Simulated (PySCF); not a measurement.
# Radial density of Cf⁵⁸⁺ (californium, charge +58)

UHF, [Kr] 4d4, high-spin 5D determinant. Calculation: PySCF 2.14, in an uncontracted even-tempered set (18 s from 8.9 bohr⁻², ratio 2.5; 14 p from 12 bohr⁻², ratio 2.5; 8 d from 12 bohr⁻², ratio 2.5; 4 f from 49 bohr⁻², ratio 2.7; 3 g from 73 bohr⁻², ratio 2.7); the spin-free X2C one-electron Hamiltonian (Gaussian nucleus).

| r (bohr) | 4πr²ρ (e/bohr) | 4πr²(ρα − ρβ) |
| --- | --- | --- |
| 0.0114 | 135.0 | 0.0112 |
| 0.0192 | 133.4 | 0.1358 |
| 0.0323 | 189.9 | 1.1166 |
| 0.0543 | 163.1 | 5.1825 |
| 0.0913 | 168.8 | 7.3563 |
| 0.154 | 115.1 | 0.0935 |
| 0.258 | 66.65 | 18.5719 |
| 0.435 | 13.35 | 4.5283 |
| 0.731 | 0.03620 | 0.0176 |

Densities and radii are taken from the X2C orbitals without a picture-change correction, which distorts them close to the nucleus.

Spin-orbit coupling is strong in this species (close to jj coupling), so the high-spin LS determinant is a model state, not a physical level.
